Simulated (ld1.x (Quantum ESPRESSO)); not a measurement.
## Building the PAW potential for francium (Fr) (PBE, fully relativistic).

ld1.x (Quantum ESPRESSO) 7.5 was run on this input:

```
&input
   title='Fr', zed=87., rel=2, dft='PBE', iswitch=3,
   config='[Rn] 6d0.5 7s0.5 7p0', rel_dist='average',
   nld=5, rlderiv=5.20, eminld=-4.0, emaxld=5.0, deld=0.02
 /
 &inputp
   pseudotype=3, lpaw=.true., tm=.true., lloc=-1, rcloc=2.70,
   nlcc=.true., new_core_ps=.true., rcore=2.65,
   which_augfun='BESSEL', rmatch_augfun=2.70,
   file_pseudopw='Fr.UPF', file_wfcaegen='ae.wfc', file_wfcncgen='nc.wfc', file_beta='beta', file_chi='chi', file_wfcusgen='us.wfc'
 /
6
6S  1  0   2.00   0.00  2.50  2.80  0.0
7S  2  0   0.50   0.00  2.50  2.80  0.0
6P  2  1   6.00   0.00  2.95  3.30  0.0
7P  3  1   0.00   0.00  2.95  3.30  0.0
6D  3  2   0.50   0.00  4.25  4.80  0.0
6D  3  2   0.00   0.80  4.25  4.80  0.0
 &test
   configts(1)='6s2 6p6 6d0.5 7s0.5 7p0'
 /
```

Command:

```bash
ld1.x < Fr.in > Fr.out
```

Resulting log (shortened: banner, matrices, multipoles, cross overlaps and the repeated all-electron block are left out):

```
Program LD1 v.7.5
 classical turning point too close to mesh           7           0          -1
 classical turning point too close to mesh           7           1           1
 classical turning point too close to mesh           7           1          -2
     --------------------------- All-electron run ----------------------------

     Fr
     dirac relativistic calculation

     atomic number is 87.00
     dft =PBE   lsd =0 sic =0 latt =0  beta=0.20 tr2=1.0E-14
     Exchange-correlation= PBE
                           (   1   4   3   4   0   0   0)
     mesh =1287 r(mesh) = 100.39294 a.u. xmin = -7.00 dx = 0.01250
     1 Ry =  13.60569312 eV, c = 137.03599908

     n l j   nl                  e(Ry)          e(Ha)          e(eV)
     Spin orbit split results
     1 0 0.5 1S 1( 2.00)     -7438.9310     -3719.4655   -101211.8121
     2 0 0.5 2S 1( 2.00)     -1359.4441      -679.7220    -18496.1791
     2 1 0.5 2P 1( 2.00)     -1308.1184      -654.0592    -17797.8575
     2 1 1.5 2P 1( 4.00)     -1094.2197      -547.1098    -14887.6173
     3 0 0.5 3S 1( 2.00)      -335.2706      -167.6353     -4561.5883
     3 1 0.5 3P 1( 2.00)      -312.0585      -156.0292     -4245.7716
     3 1 1.5 3P 1( 4.00)      -263.5203      -131.7602     -3585.3769
     4 0 0.5 4S 1( 2.00)       -81.1122       -40.5561     -1103.5873
     4 1 0.5 4P 1( 2.00)       -70.8549       -35.4274      -964.0295
     4 1 1.5 4P 1( 4.00)       -58.5765       -29.2882      -796.9738
     3 2 1.5 3D 1( 4.00)      -226.1479      -113.0740     -3076.8993
     3 2 2.5 3D 1( 6.00)      -216.0388      -108.0194     -2939.3574
     5 0 0.5 5S 1( 2.00)       -16.2502        -8.1251      -221.0952
     5 1 0.5 5P 1( 2.00)       -12.4899        -6.2449      -169.9336
     5 1 1.5 5P 1( 4.00)        -9.8606        -4.9303      -134.1601
     4 2 1.5 4D 1( 4.00)       -42.0643       -21.0322      -572.3146
     4 2 2.5 4D 1( 6.00)       -39.7811       -19.8906      -541.2495
     6 0 0.5 6S 1( 2.00)        -2.1012        -1.0506       -28.5880
     5 2 1.5 5D 1( 4.00)        -4.4501        -2.2250       -60.5461
     5 2 2.5 5D 1( 6.00)        -4.0853        -2.0427       -55.5835
     4 3 2.5 4F 1( 6.00)       -18.1976        -9.0988      -247.5907
     4 3 3.5 4F 1( 8.00)       -17.6377        -8.8188      -239.9727
     6 1 0.5 6P 1( 2.00)        -1.1677        -0.5838       -15.8870
     6 1 1.5 6P 1( 4.00)        -0.8331        -0.4166       -11.3350
     6 2 1.5 6D 1( 0.20)        -0.0357        -0.0178        -0.4852
     6 2 2.5 6D 1( 0.30)        -0.0303        -0.0152        -0.4125
     7 0 0.5 7S 1( 0.50)        -0.1740        -0.0870        -2.3681
     7 1 0.5 7P 1( 0.00)        -0.0697        -0.0348        -0.9483
     7 1 1.5 7P 1( 0.00)        -0.0556        -0.0278        -0.7564
     Averaged results
     1 0     1S 1( 2.00)     -7438.9310     -3719.4655   -101211.8121
     2 0     2S 1( 2.00)     -1359.4441      -679.7220    -18496.1791
     2 1     2P 1( 6.00)     -1165.5193      -582.7596    -15857.6973
     3 0     3S 1( 2.00)      -335.2706      -167.6353     -4561.5883
     3 1     3P 1( 6.00)      -279.6997      -139.8499     -3805.5085
     4 0     4S 1( 2.00)       -81.1122       -40.5561     -1103.5873
     4 1     4P 1( 6.00)       -62.6693       -31.3346      -852.6591
     3 2     3D 1(10.00)      -220.0824      -110.0412     -2994.3742
     5 0     5S 1( 2.00)       -16.2502        -8.1251      -221.0952
     5 1     5P 1( 6.00)       -10.7370        -5.3685      -146.0846
     4 2     4D 1(10.00)       -40.6944       -20.3472      -553.6755
     6 0     6S 1( 2.00)        -2.1012        -1.0506       -28.5880
     5 2     5D 1(10.00)        -4.2312        -2.1156       -57.5686
     4 3     4F 1(14.00)       -17.8776        -8.9388      -243.2376
     6 1     6P 1( 6.00)        -0.9446        -0.4723       -12.8523
     6 2     6D 1( 0.50)        -0.0325        -0.0162        -0.4416
     7 0     7S 1( 0.50)        -0.1740        -0.0870        -2.3681
     7 1     7P 1( 0.00)        -0.0603        -0.0301        -0.8203

     final scf error:  1.4E-15 reached in  28 iterations

     Etot =  -48657.451683 Ry,  -24328.725841 Ha, -662018.355742 eV

     Ekin =   58061.553560 Ry,   29030.776780 Ha,  789967.679984 eV
     Encl = -124293.898862 Ry,  -62146.949431 Ha,-1691104.644973 eV
     Eh   =   18440.909471 Ry,    9220.454735 Ha,  250901.355170 eV
     Exc  =    -866.015852 Ry,    -433.007926 Ha,  -11782.745923 eV

     normalization and overlap integrals

     s(1S/1S) =  1.000000  <r> =   0.0148  <r2> =    0.0003  r(max) =   0.0090
     s(2S/2S) =  1.000000  <r> =   0.0614  <r2> =    0.0045  r(max) =   0.0528
     s(2P/2P) =  1.000000  <r> =   0.0501  <r2> =    0.0032  r(max) =   0.0386
     s(2P/2P) =  1.000000  <r> =   0.0597  <r2> =    0.0043  r(max) =   0.0466
     s(3S/3S) =  1.000000  <r> =   0.1598  <r2> =    0.0294  r(max) =   0.1491
     s(3P/3P) =  1.000000  <r> =   0.1506  <r2> =    0.0265  r(max) =   0.1383
     s(3P/3P) =  1.000000  <r> =   0.1679  <r2> =    0.0328  r(max) =   0.1548
     s(4S/4S) =  1.000000  <r> =   0.3499  <r2> =    0.1383  r(max) =   0.3317
     s(4P/4P) =  1.000000  <r> =   0.3495  <r2> =    0.1392  r(max) =   0.3276
     s(4P/4P) =  1.000000  <r> =   0.3849  <r2> =    0.1684  r(max) =   0.3621
     s(3D/3D) =  1.000000  <r> =   0.1453  <r2> =    0.0248  r(max) =   0.1205
     s(3D/3D) =  1.000000  <r> =   0.1505  <r2> =    0.0264  r(max) =   0.1236
     s(5S/5S) =  1.000000  <r> =   0.7505  <r2> =    0.6301  r(max) =   0.7023
     s(5P/5P) =  1.000000  <r> =   0.7893  <r2> =    0.7004  r(max) =   0.7291
     s(5P/5P) =  1.000000  <r> =   0.8719  <r2> =    0.8545  r(max) =   0.8058
     s(4D/4D) =  1.000000  <r> =   0.3850  <r2> =    0.1710  r(max) =   0.3531
     s(4D/4D) =  1.000000  <r> =   0.3960  <r2> =    0.1807  r(max) =   0.3621
     s(6S/6S) =  1.000000  <r> =   1.7665  <r2> =    3.5009  r(max) =   1.5826
     s(5D/5D) =  1.000000  <r> =   1.0167  <r2> =    1.1804  r(max) =   0.8906
     s(5D/5D) =  1.000000  <r> =   1.0495  <r2> =    1.2585  r(max) =   0.9246
     s(4F/4F) =  1.000000  <r> =   0.3945  <r2> =    0.1839  r(max) =   0.3116
     s(4F/4F) =  1.000000  <r> =   0.4002  <r2> =    0.1892  r(max) =   0.3156
     s(6P/6P) =  1.000000  <r> =   2.0551  <r2> =    4.7861  r(max) =   1.7711
     s(6P/6P) =  1.000000  <r> =   2.3501  <r2> =    6.2807  r(max) =   2.0069
     s(6D/6D) =  1.000000  <r> =   6.9253  <r2> =   62.3410  r(max) =   4.0414
     s(6D/6D) =  1.000000  <r> =   7.6411  <r2> =   75.4280  r(max) =   4.7545
     s(7S/7S) =  1.000000  <r> =   5.4973  <r2> =   34.5748  r(max) =   4.5226
     s(7P/7P) =  1.000000  <r> =   7.9648  <r2> =   73.2999  r(max) =   6.4986
     s(7P/7P) =  1.000000  <r> =   9.0575  <r2> =   94.3598  r(max) =   7.4565

     ------------------------ End of All-electron run ------------------------

     --------------------- Generating PAW atomic setup --------------------

      Generating local potential from pseudized AE potential:
      Matching radius rcloc =   2.7000

      Local pseudo, rcloc= 2.675 Estimated cut-off energy=     3.51 Ry

      Computing core charge for nlcc:

       r > 2.68 : true rho core
      Core charge pseudized with two Bessel functions
      Integrated core pseudo-charge :   1.25

     Fully relativistic calculation: |psi|^2

     Wfc 6S LC norm =  0.99980837 SC norm =  0.00019163 missing  0.00000000
     Speed at rcutus      0.350 a.u.,  v/c =  0.002552,  (v/c)^2 = -0.00000651

     Wfc 7S LC norm =  0.99998205 SC norm =  0.00001727 missing  0.00000068
     Speed at rcutus      0.252 a.u.,  v/c =  0.001837,  (v/c)^2 =  0.00000337

     Wfc 6P LC norm =  0.99986042 SC norm =  0.00013958 missing  0.00000000
     Speed at rcutus      0.213 a.u.,  v/c =  0.001553,  (v/c)^2 = -0.00000241

     Wfc 6P LC norm =  0.99989402 SC norm =  0.00010594 missing  0.00000003
     Speed at rcutus      0.110 a.u.,  v/c =  0.000802,  (v/c)^2 = -0.00000064

     Wfc 7P LC norm =  0.99999256 SC norm =  0.00000734 missing  0.00000010
     Speed at rcutus      0.122 a.u.,  v/c =  0.000889,  (v/c)^2 =  0.00000079

     Wfc 7P LC norm =  0.99999429 SC norm =  0.00000480 missing  0.00000090
     Speed at rcutus      0.048 a.u.,  v/c =  0.000354,  (v/c)^2 =  0.00000012

     Wfc 6D LC norm =  0.99998679 SC norm =  0.00001306 missing  0.00000015
     Speed at rcutus      0.194 a.u.,  v/c =  0.001412,  (v/c)^2 =  0.00000199

     Wfc 6D LC norm =  0.99998956 SC norm =  0.00000901 missing  0.00000143
     Speed at rcutus      0.185 a.u.,  v/c =  0.001352,  (v/c)^2 =  0.00000183
      Wfc-us  6S rcutus= 2.813  Estimated cut-off energy=     6.98 Ry
      Wfc-us  7S rcutus= 2.813  Estimated cut-off energy=    13.98 Ry
      Wfc-us  6P rcutus= 3.268  Estimated cut-off energy=     8.02 Ry
      Wfc-us  6P rcutus= 3.268  Estimated cut-off energy=     7.81 Ry
      Wfc-us  7P rcutus= 3.268  Estimated cut-off energy=    14.79 Ry
      Wfc-us  7P rcutus= 3.268  Estimated cut-off energy=    13.43 Ry
      Wfc-us  6D rcutus= 4.755  Estimated cut-off energy=     4.93 Ry
      Wfc-us  6D rcutus= 4.755  Estimated cut-off energy=     4.90 Ry
      Wfc-us  6D rcutus= 4.755  Estimated cut-off energy=     9.59 Ry
      Wfc-us  6D rcutus= 4.755  Estimated cut-off energy=     9.49 Ry

     Required augmentation: BESSEL   radius:    2.700000
     Suggested rho cutoff for augmentation:  13.53 Ry

     Estimated PAW energy = -895.715852 Ryd

     ------------------- End of pseudopotential generation -------------------

 classical turning point too close to mesh           7           0          -1
 classical turning point too close to mesh           7           1           1
 classical turning point too close to mesh           7           1          -2
     Computing logarithmic derivative in   5.22190
     Computing logarithmic derivative in   5.22190
     Computing the partial wave expansion
     R is outside the sphere for l=    0 j= 0.50
     R is outside the sphere for l=    0 j= 0.50
     R is outside the sphere for l=    1 j= 0.50
     R is outside the sphere for l=    1 j= 0.50
     R is outside the sphere for l=    1 j= 1.50
     R is outside the sphere for l=    1 j= 1.50
     R is outside the sphere for l=    2 j= 1.50
     R is outside the sphere for l=    2 j= 1.50
     R is outside the sphere for l=    2 j= 2.50
     R is outside the sphere for l=    2 j= 2.50

     ---------------------- Testing the pseudopotential ----------------------

     Fr
     dirac relativistic calculation

     atomic number is 87.00   valence charge is  9.00
     dft = SLA  PW   PBX  PBC   lsd =0 sic =0 latt =0  beta=0.20 tr2=1.0E-14
     mesh =1287 r(mesh) = 100.39294 xmin = -7.00 dx = 0.01250

     n l  j  nl             e AE (Ry)       e PS (Ry)    De AE-PS (Ry)
     1 0 0.5 6S   1( 2.00)       -2.10118       -2.10118       -0.00000
     2 1 0.5 6P   1( 2.00)       -1.16767       -1.16767       -0.00000
     2 1 1.5 6P   1( 4.00)       -0.83311       -0.83311        0.00000
     3 2 1.5 6D   1( 0.20)       -0.03566       -0.03566       -0.00000
     3 2 2.5 6D   1( 0.30)       -0.03032       -0.03032        0.00000
     2 0 0.5 7S   1( 0.50)       -0.17405       -0.17405       -0.00000
     3 1 0.5 7P   1( 0.00)       -0.06970       -0.06970       -0.00000
     3 1 1.5 7P   1( 0.00)       -0.05559       -0.05559        0.00000

     eps = 5.9E-15  iter =  3

     Etot =  -48657.451683 Ry,  -24328.725841 Ha, -662018.355742 eV
     Etotps =  -895.715851 Ry,    -447.857925 Ha,  -12186.834994 eV

     Ekin =      90.650431 Ry,      45.325216 Ha,    1233.361949 eV
     Encl =    -150.699699 Ry,     -75.349849 Ha,   -2050.373857 eV
     Ehrt =      30.349269 Ry,      15.174635 Ha,     412.922846 eV
     Ecxc =    -866.015853 Ry,    -433.007926 Ha,  -11782.745932 eV
     (Ecc =      -0.747578 Ry,      -0.373789 Ha,     -10.171316 eV)

     ---------------------- End of pseudopotential test ----------------------
```

Generation and configuration tests took about 3.6 s on one core of a shared server CPU.

Transferability test of the new file with ld1.x, input:

```
&input
   title='Fr', zed=87., rel=2, dft='PBE', iswitch=2,
   config='[Rn] 6d0.5 7s0.5 7p0', rel_dist='average'
 /
 &test
   file_pseudo='Fr.UPF', nconf=8,
   configts(1)='6s2 6p6 6d0.5 7s0.5 7p0',
   configts(2)='6s2 6p6 6d0 7s1 7p0',
   configts(3)='6s2 6p6 6d0 7s0 7p0',
   configts(4)='6s2 6p6 6d0 7s0.5 7p0',
   configts(5)='6s2 6p6 6d1 7s0 7p0',
   configts(6)='6s1 6p6 6d0 7s1 7p0',
   configts(7)='6s2 6p5 6d0 7s1 7p0',
   configts(8)='6s2 6p6 6d0 7s0 7p1'
 /
```

```bash
ld1.x < Fr.test.in > Fr.test.out
```

Pseudopotential blocks of its output, shortened (energy terms left out):

```
     ---------------------- Testing the pseudopotential ----------------------

     n l  j  nl             e AE (Ry)       e PS (Ry)    De AE-PS (Ry)
     1 0 0.5 6S   1( 2.00)       -2.10118       -2.10118       -0.00000
     2 1 0.5 6P   1( 2.00)       -1.16767       -1.16767       -0.00000
     2 1 1.5 6P   1( 4.00)       -0.83311       -0.83311        0.00000
     3 2 1.5 6D   1( 0.20)       -0.03566       -0.03566       -0.00000
     3 2 2.5 6D   1( 0.30)       -0.03032       -0.03032        0.00000
     2 0 0.5 7S   1( 0.50)       -0.17405       -0.17405       -0.00000
     3 1 0.5 7P   1( 0.00)       -0.06970       -0.06970       -0.00000
     3 1 1.5 7P   1( 0.00)       -0.05559       -0.05559        0.00000

     eps = 5.9E-15  iter =  3

     Etot =  -48657.451683 Ry,  -24328.725841 Ha, -662018.355742 eV
     Etotps =  -895.715851 Ry,    -447.857925 Ha,  -12186.834994 eV

     ---------------------- End of pseudopotential test ----------------------

          ---------------------- Testing the pseudopotential ----------------------

     n l  j  nl             e AE (Ry)       e PS (Ry)    De AE-PS (Ry)
     1 0 0.5 6S   1( 2.00)       -2.07659       -2.07637       -0.00023
     2 1 0.5 6P   1( 2.00)       -1.14307       -1.14289       -0.00018
     2 1 1.5 6P   1( 4.00)       -0.80869       -0.80857       -0.00011
     3 2 1.5 6D   1( 0.00)       -0.01962       -0.01960       -0.00002
     3 2 2.5 6D   1( 0.00)       -0.01451       -0.01450       -0.00001
     2 0 0.5 7S   1( 1.00)       -0.15962       -0.15963        0.00002
     3 1 0.5 7P   1( 0.00)       -0.05569       -0.05568       -0.00001
     3 1 1.5 7P   1( 0.00)       -0.04095       -0.04093       -0.00001

     eps = 9.6E-15  iter =  8

     Etot =  -48657.522676 Ry,  -24328.761338 Ha, -662019.321649 eV
     Etotps =  -895.786859 Ry,    -447.893429 Ha,  -12187.801101 eV
     dEtot_ae =      -0.070993 Ry
     dEtot_ps =      -0.071008 Ry,   Delta E=       0.000015 Ry

     ---------------------- End of pseudopotential test ----------------------

          ---------------------- Testing the pseudopotential ----------------------

     n l  j  nl             e AE (Ry)       e PS (Ry)    De AE-PS (Ry)
     1 0 0.5 6S   1( 2.00)       -2.46387       -2.46390        0.00003
     2 1 0.5 6P   1( 2.00)       -1.52765       -1.52772        0.00007
     2 1 1.5 6P   1( 4.00)       -1.18871       -1.18877        0.00006
     3 2 1.5 6D   1( 0.00)       -0.30745       -0.30807        0.00062
     3 2 2.5 6D   1( 0.00)       -0.29208       -0.29241        0.00032
     2 0 0.5 7S   1( 0.00)       -0.43681       -0.43678       -0.00004
     3 1 0.5 7P   1( 0.00)       -0.27460       -0.27461        0.00001
     3 1 1.5 7P   1( 0.00)       -0.23679       -0.23679       -0.00001

     eps = 8.0E-15  iter =  9

     Etot =  -48657.226211 Ry,  -24328.613105 Ha, -662015.288039 eV
     Etotps =  -895.490380 Ry,    -447.745190 Ha,  -12183.767308 eV
     dEtot_ae =       0.225472 Ry
     dEtot_ps =       0.225471 Ry,   Delta E=       0.000001 Ry

     ---------------------- End of pseudopotential test ----------------------

          ---------------------- Testing the pseudopotential ----------------------

     n l  j  nl             e AE (Ry)       e PS (Ry)    De AE-PS (Ry)
     1 0 0.5 6S   1( 2.00)       -2.25851       -2.25839       -0.00012
     2 1 0.5 6P   1( 2.00)       -1.32405       -1.32398       -0.00007
     2 1 1.5 6P   1( 4.00)       -0.98797       -0.98793       -0.00003
     3 2 1.5 6D   1( 0.00)       -0.15266       -0.15275        0.00009
     3 2 2.5 6D   1( 0.00)       -0.14243       -0.14247        0.00004
     2 0 0.5 7S   1( 0.50)       -0.29428       -0.29429        0.00001
     3 1 0.5 7P   1( 0.00)       -0.16533       -0.16533        0.00000
     3 1 1.5 7P   1( 0.00)       -0.14162       -0.14162       -0.00000

     eps = 6.3E-15  iter =  7

     Etot =  -48657.409917 Ry,  -24328.704959 Ha, -662017.787495 eV
     Etotps =  -895.674088 Ry,    -447.837044 Ha,  -12186.266774 eV
     dEtot_ae =       0.041765 Ry
     dEtot_ps =       0.041763 Ry,   Delta E=       0.000002 Ry

     ---------------------- End of pseudopotential test ----------------------

          ---------------------- Testing the pseudopotential ----------------------

     n l  j  nl             e AE (Ry)       e PS (Ry)    De AE-PS (Ry)
     1 0 0.5 6S   1( 2.00)       -2.12094       -2.12106        0.00012
     2 1 0.5 6P   1( 2.00)       -1.18749       -1.18756        0.00007
     2 1 1.5 6P   1( 4.00)       -0.85280       -0.85282        0.00002
     3 2 1.5 6D   1( 0.40)       -0.04844       -0.04843       -0.00001
     3 2 2.5 6D   1( 0.60)       -0.04276       -0.04276       -0.00001
     2 0 0.5 7S   1( 0.00)       -0.18507       -0.18504       -0.00004
     3 1 0.5 7P   1( 0.00)       -0.08141       -0.08141       -0.00000
     3 1 1.5 7P   1( 0.00)       -0.06778       -0.06778        0.00000

     eps = 1.7E-15  iter = 10

     Etot =  -48657.381219 Ry,  -24328.690610 Ha, -662017.397039 eV
     Etotps =  -895.645398 Ry,    -447.822699 Ha,  -12185.876434 eV
     dEtot_ae =       0.070463 Ry
     dEtot_ps =       0.070453 Ry,   Delta E=       0.000010 Ry

     ---------------------- End of pseudopotential test ----------------------

          ---------------------- Testing the pseudopotential ----------------------

     n l  j  nl             e AE (Ry)       e PS (Ry)    De AE-PS (Ry)
     1 0 0.5 6S   1( 1.00)       -2.80632       -2.80831        0.00199
     2 1 0.5 6P   1( 2.00)       -1.83334       -1.83399        0.00064
     2 1 1.5 6P   1( 4.00)       -1.46001       -1.45996       -0.00005
     3 2 1.5 6D   1( 0.00)       -0.46028       -0.46926        0.00898  !
     3 2 2.5 6D   1( 0.00)       -0.43744       -0.44272        0.00528  !
     2 0 0.5 7S   1( 1.00)       -0.55515       -0.55567        0.00052
     3 1 0.5 7P   1( 0.00)       -0.37139       -0.37175        0.00036
     3 1 1.5 7P   1( 0.00)       -0.32629       -0.32626       -0.00004

     eps = 2.8E-15  iter = 12

     Etot =  -48655.089220 Ry,  -24327.544610 Ha, -661986.212795 eV
     Etotps =  -893.352527 Ry,    -446.676264 Ha,  -12154.680333 eV
     dEtot_ae =       2.362463 Ry
     dEtot_ps =       2.363324 Ry,   Delta E=      -0.000861 Ry

     ---------------------- End of pseudopotential test ----------------------

          ---------------------- Testing the pseudopotential ----------------------

     n l  j  nl             e AE (Ry)       e PS (Ry)    De AE-PS (Ry)
     1 0 0.5 6S   1( 2.00)       -2.73961       -2.73972        0.00012
     2 1 0.5 6P   1( 1.67)       -1.77782       -1.77724       -0.00057
     2 1 1.5 6P   1( 3.33)       -1.41408       -1.41329       -0.00079
     3 2 1.5 6D   1( 0.00)       -0.44366       -0.44883        0.00517  !
     3 2 2.5 6D   1( 0.00)       -0.42263       -0.42556        0.00293
     2 0 0.5 7S   1( 1.00)       -0.54779       -0.54826        0.00047
     3 1 0.5 7P   1( 0.00)       -0.36810       -0.36837        0.00027
     3 1 1.5 7P   1( 0.00)       -0.32388       -0.32372       -0.00016

     eps = 3.1E-15  iter = 16

     Etot =  -48656.302359 Ry,  -24328.151179 Ha, -662002.718392 eV
     Etotps =  -894.566984 Ry,    -447.283492 Ha,  -12171.203855 eV
     dEtot_ae =       1.149324 Ry
     dEtot_ps =       1.148867 Ry,   Delta E=       0.000457 Ry

     ---------------------- End of pseudopotential test ----------------------

          ---------------------- Testing the pseudopotential ----------------------

     n l  j  nl             e AE (Ry)       e PS (Ry)    De AE-PS (Ry)
     1 0 0.5 6S   1( 2.00)       -2.18293       -2.18291       -0.00002
     2 1 0.5 6P   1( 2.00)       -1.24774       -1.24779        0.00005
     2 1 1.5 6P   1( 4.00)       -0.91031       -0.91035        0.00005
     3 2 1.5 6D   1( 0.00)       -0.07808       -0.07817        0.00009
     3 2 2.5 6D   1( 0.00)       -0.07018       -0.07023        0.00005
     2 0 0.5 7S   1( 0.00)       -0.21428       -0.21426       -0.00002
     3 1 0.5 7P   1( 0.33)       -0.10470       -0.10470       -0.00000
     3 1 1.5 7P   1( 0.67)       -0.08871       -0.08871        0.00000

     eps = 3.1E-15  iter =  9

     Etot =  -48657.406026 Ry,  -24328.703013 Ha, -662017.734547 eV
     Etotps =  -895.670200 Ry,    -447.835100 Ha,  -12186.213880 eV
     dEtot_ae =       0.045657 Ry
     dEtot_ps =       0.045651 Ry,   Delta E=       0.000006 Ry

     ---------------------- End of pseudopotential test ----------------------
```
